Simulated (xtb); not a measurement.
All values below come from xtb with GFN2-xTB.

```
xtb start.xyz --ohess tight --gfn 2 --chrg 0 --uhf 0 --iterations 400

# start.xyz
8

C      1.068100    -0.066760    -0.107007
O      0.038365    -0.610373     0.737298
C     -1.066695     0.070746     0.117910
S      0.048089     1.381536    -0.388179
H      1.266942    -0.704937    -0.973204
H      1.995627     0.104386     0.444829
H     -1.520320    -0.525405    -0.679545
H     -1.830109     0.350808     0.847898
```

Output:

```
[...]
         9        2.0000           -0.4790786             -13.0364
        10        2.0000           -0.4645665             -12.6415
        11        2.0000           -0.4394731             -11.9587
        12        2.0000           -0.3794462             -10.3253 (HOMO)
        13                         -0.2640458              -7.1851 (LUMO)
        14                         -0.1641281              -4.4662
        15                         -0.0434223              -1.1816
        16                         -0.0164370              -0.4473
        17                         -0.0115506              -0.3143
       ...                                ...                  ...
        25                          0.3090914               8.4108
      -------------------------------------------------------------
                  HL-Gap            0.1154004 Eh            3.1402 eV
             Fermi-level           -0.3217460 Eh           -8.7552 eV


         :::::::::::::::::::::::::::::::::::::::::::::::::::::
         ::                     SUMMARY                     ::
         :::::::::::::::::::::::::::::::::::::::::::::::::::::
         :: total energy             -13.591338716480 Eh    ::
         :: gradient norm              0.000136829195 Eh/a0 ::
         :: HOMO-LUMO gap              3.140204442606 eV    ::
         ::.................................................::
         :: SCC energy               -13.684685998271 Eh    ::
         :: -> isotropic ES            0.021085894791 Eh    ::
         :: -> anisotropic ES          0.001404119867 Eh    ::
         :: -> anisotropic XC          0.004672596375 Eh    ::
         :: -> dispersion             -0.003956969317 Eh    ::
         :: repulsion energy           0.093347281791 Eh    ::
         :: add. restraining           0.000000000000 Eh    ::
         :: total charge              -0.000000000000 e     ::
         :::::::::::::::::::::::::::::::::::::::::::::::::::::

           -------------------------------------------------
          |                Numerical Hessian                |
           -------------------------------------------------
step length          :   0.00500
SCC accuracy         :   0.30000
Hessian scale factor :   1.00000
frozen atoms in %    :   0.00000    0
RMS gradient         :   0.00014
estimated CPU  time      0.00 min
estimated wall time      0.00 min

writing file <hessian>.

 projected vibrational frequencies (cm⁻¹)
eigval :       -0.00    -0.00    -0.00     0.00     0.00     0.00
eigval :       58.53   570.54   736.84   805.77   846.60   906.25
eigval :     1028.16  1095.23  1098.34  1107.35  1203.79  1205.74
eigval :     1452.44  1456.51  2916.90  2917.57  2940.79  2940.83
           -------------------------------------------------
          |                Property Printout                |
           -------------------------------------------------

    * Orbital Energies and Occupations

         #    Occupation            Energy/Eh            Energy/eV
      -------------------------------------------------------------
         1        2.0000           -0.7451481             -20.2765
         2        2.0000           -0.7271940             -19.7880
         3        2.0000           -0.6640790             -18.0705
         4        2.0000           -0.6184311             -16.8284
         5        2.0000           -0.5858773             -15.9425
         6        2.0000           -0.5765167             -15.6878
         7        2.0000           -0.5736060             -15.6086
         8        2.0000           -0.5234998             -14.2452
         9        2.0000           -0.4790786             -13.0364
        10        2.0000           -0.4645665             -12.6415
        11        2.0000           -0.4394731             -11.9587
        12        2.0000           -0.3794462             -10.3253 (HOMO)
        13                         -0.2640458              -7.1851 (LUMO)
        14                         -0.1641281              -4.4662
        15                         -0.0434223              -1.1816
        16                         -0.0164370              -0.4473
        17                         -0.0115506              -0.3143
        18                          0.0173797               0.4729
        19                          0.0835189               2.2727
        20                          0.1355245               3.6878
        21                          0.1520144               4.1365
        22                          0.1826799               4.9710
        23                          0.2232955               6.0762
       ...                                ...                  ...
        25                          0.3090914               8.4108
      -------------------------------------------------------------
                  HL-Gap            0.1154004 Eh            3.1402 eV
             Fermi-level           -0.3217460 Eh           -8.7552 eV

     #   Z          covCN         q      C6AA      α(0)
     1   6 C        3.885     0.136    18.334     6.087
     2   8 O        1.848    -0.312    19.180     5.914
     3   6 C        3.885     0.136    18.334     6.087
     4  16 S        2.084    -0.171   148.297    20.496
     5   1 H        0.924     0.053     2.287     2.365
     6   1 H        0.924     0.053     2.286     2.365
     7   1 H        0.924     0.053     2.287     2.365
     8   1 H        0.924     0.053     2.286     2.365

 Mol. C6AA /au·bohr⁶  :        963.844670
 Mol. C8AA /au·bohr⁸  :      29350.033330
 Mol. α(0) /au        :         48.044548

Wiberg/Mayer (AO) data.
largest (>0.10) Wiberg bond orders for each atom

 ---------------------------------------------------------------------------
     #   Z sym  total        # sym  WBO       # sym  WBO       # sym  WBO
 ---------------------------------------------------------------------------
     1   6 C    3.940 --     2 O    0.993     4 S    0.990     6 H    0.971
                             5 H    0.971
     2   8 O    2.060 --     3 C    0.993     1 C    0.993
     3   6 C    3.940 --     2 O    0.993     4 S    0.990     8 H    0.971
                             7 H    0.971
     4  16 S    2.033 --     1 C    0.990     3 C    0.990
     5   1 H    0.997 --     1 C    0.971
     6   1 H    0.997 --     1 C    0.971
     7   1 H    0.997 --     3 C    0.971
     8   1 H    0.997 --     3 C    0.971
 ---------------------------------------------------------------------------

Topologies differ in total number of bonds
Writing topology from bond orders to xtbtopo.mol

molecular dipole:
                 x           y           z       tot (Debye)
 q only:        0.000       0.025      -0.015
   full:       -0.003      -0.212       0.106       0.602
molecular quadrupole (traceless):
                xx          xy          yy          xz          yz          zz
 q only:        4.037      -0.288      -3.292      -0.395       1.783      -0.745
  q+dip:        4.823      -0.189      -5.786      -0.106       4.706       0.963
   full:        5.631      -0.341      -5.320      -0.408       3.499      -0.312

           -------------------------------------------------
          |                Geometry Summary                 |
           -------------------------------------------------

      molecular mass/u    :       76.1174271
   center of mass at/Å    :        0.0037917       0.3525424      -0.1795534
  moments of inertia/u·Å² :        0.4236955E+02   0.7314845E+02   0.1089881E+03
rotational constants/cm⁻¹ :        0.3978714E+00   0.2304578E+00   0.1546741E+00

 * 6 selected distances

     #   Z          #   Z                                           value/Å
     1   6 C        2   8 O                                       1.4082917 (max)
     2   8 O        3   6 C                                       1.4082917
     1   6 C        5   1 H                                       1.0940147
Molecule has the following symmetry elements: (C2) 2*(sigma)
It seems to be the C2v point group
     1   6 C        6   1 H                                       1.0940157
     3   6 C        7   1 H                                       1.0940147 (min)
     3   6 C        8   1 H                                       1.0940157

 * 2 distinct bonds (by element types)

   Z      Z             #   av. dist./Å        max./Å        min./Å
   1 H    6 C           4     1.0940152     1.0940157     1.0940147
   6 C    8 O           2     1.4082917     1.4082917     1.4082917

           -------------------------------------------------
          |               Frequency Printout                |
           -------------------------------------------------
 projected vibrational frequencies (cm⁻¹)
eigval :       -0.00    -0.00    -0.00     0.00     0.00     0.00
eigval :       58.53   570.54   736.84   805.77   846.60   906.25
eigval :     1028.16  1095.23  1098.34  1107.35  1203.79  1205.74
eigval :     1452.44  1456.51  2916.90  2917.57  2940.79  2940.83
 reduced masses (amu)
   1: 18.40   2: 22.89   3: 23.50   4: 16.28   5: 18.96   6: 11.36   7: 10.24   8: 21.98
   9: 15.80  10: 12.90  11:  2.87  12:  3.99  13: 11.62  14:  3.39  15: 13.54  16:  1.95
  17:  3.52  18:  4.62  19:  1.76  20:  1.85  21:  2.07  22:  2.04  23:  1.42  24:  1.42
 IR intensities (km·mol⁻¹)
   1:  0.09   2:  0.11   3:  0.03   4:  0.04   5:  0.08   6:  0.02   7: 22.86   8:  0.07
   9:  0.04  10:  0.00  11:  0.00  12:  3.55  13: 38.29  14:  8.08  15: 69.90  16:  0.00
  17: 20.46  18: 34.54  19:  3.19  20:  0.07  21: 38.16  22:  0.00  23: 33.94  24: 15.78
 Raman intensities (Ä⁴*amu⁻¹)
   1:  0.00   2:  0.00   3:  0.00   4:  0.00   5:  0.00   6:  0.00   7:  0.00   8:  0.00
   9:  0.00  10:  0.00  11:  0.00  12:  0.00  13:  0.00  14:  0.00  15:  0.00  16:  0.00
  17:  0.00  18:  0.00  19:  0.00  20:  0.00  21:  0.00  22:  0.00  23:  0.00  24:  0.00
 output can be read by thermo (or use thermo option).
 writing <g98.out> molden fake output.
 recommended (thermochemical) frequency scaling factor: 1.0
           -------------------------------------------------
          |             Thermodynamic Functions             |
           -------------------------------------------------

c2v symmetry found (for desy threshold:  0.10E+00) used in thermo

          ...................................................
          :                      SETUP                      :
          :.................................................:
          :  # frequencies                          18      :
          :  # imaginary freq.                       0      :
          :  linear?                             false      :
          :  only rotor calc.                    false      :
          :  symmetry                              c2v      :
          :  rotational number                       2      :
          :  scaling factor                  1.0000000      :
          :  rotor cutoff                   50.0000000 cm⁻¹ :
          :  imag. cutoff                  -20.0000000 cm⁻¹ :
          :.................................................:

    mode    ω/cm⁻¹     T·S(HO)/kcal·mol⁻¹    T·S(FR)/kcal·mol⁻¹   T·S(vib)
   ------------------------------------------------------------------------
       1     58.53    -1.34354 ( 65.24%)    -1.00877 ( 34.76%)    -1.22719
   ------------------------------------------------------------------------

   temp. (K)  partition function   enthalpy   heat capacity  entropy
                                   cal/mol     cal/K/mol   cal/K/mol   J/K/mol
 298.15  VIB   4.84                  904.116      6.966      5.776
         ROT  0.222E+05              888.752      2.981     22.869
         INT  0.107E+06             1792.868      9.946     28.645
         TR   0.643E+27             1481.254      4.968     38.887
         TOT                        3274.1223    14.9146    67.5321   282.5545

       T/K    H(0)-H(T)+PV         H(T)/Eh          T*S/Eh         G(T)/Eh
   ------------------------------------------------------------------------
    298.15    0.521765E-02    0.628284E-01    0.320867E-01    0.307417E-01
   ------------------------------------------------------------------------

         :::::::::::::::::::::::::::::::::::::::::::::::::::::
         ::                  THERMODYNAMIC                  ::
         :::::::::::::::::::::::::::::::::::::::::::::::::::::
         :: total free energy         -13.560597039066 Eh   ::
         ::.................................................::
         :: total energy              -13.591338716480 Eh   ::
         :: zero point energy           0.057610733277 Eh   ::
         :: G(RRHO) w/o ZPVE           -0.026869055862 Eh   ::
         :: G(RRHO) contrib.            0.030741677414 Eh   ::
         :::::::::::::::::::::::::::::::::::::::::::::::::::::

optimized geometry written to: xtbopt.xyz

           -------------------------------------------------
          | TOTAL ENERGY              -13.591338716480 Eh   |
          | TOTAL ENTHALPY            -13.528510337276 Eh   |
          | TOTAL FREE ENERGY         -13.560597039066 Eh   |
          | GRADIENT NORM               0.000136827719 Eh/α |
          | HOMO-LUMO GAP               3.140204406095 eV   |
           -------------------------------------------------

------------------------------------------------------------------------
```

Cost: around 0.5 core-seconds (rough).
